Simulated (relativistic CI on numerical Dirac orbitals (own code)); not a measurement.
**U⁷⁷⁺: what numerical and physical settings do to a radial Dirac CI calculation**

Reference input:

```
atom U  Z=92  charge=77  electrons=15
nucleus A=238  rms_radius_fm=5.8571
hamiltonian dirac-coulomb  breit=on  qed=on  c_scale=1
orbitals kli  potential=per-configuration
slater_scale 1
correlation none
mixing on
grid step=0.0125 r_max=2
scf mixing=0.4 start=green max_iterations=150 tolerance=2e-08 node_fill=0.05
configurations
  [Ne] 3s2 3p3
  [Ne] 3s2 3p2 3d
end
```

Computed lowest total energy -20223.12917 Ha, first excitation 2441304.6 cm⁻¹, 16 SCF steps. Runs with settings changed; * marks those that are bad on purpose (the QED terms keep the true α when c is scaled):

```
                                                            Changed        Outcome  Lowest level    ΔE (Ha)  First excitation (cm⁻¹)  SCF steps                                                            Message
                                                   Slater scale 1.2      converged    3p³ ²P°3/2     0.0212                2417765.0         16                                                                   
                                                    SCF mixing 0.05      converged    3p³ ²P°3/2  -3.86e-09                2441304.6         20                                                                   
SCF mixing 0.05, node fill of the KLI weights 0, speed of light × 2      converged    3p³ ²P°3/2       1760                1477827.1         20                                                                   
                                            speed of light × 0.05 *  not converged                                                            1  SCF of 1s2 2s2 2p6 3s2 3p3 stopped: an orbital could not be found
```
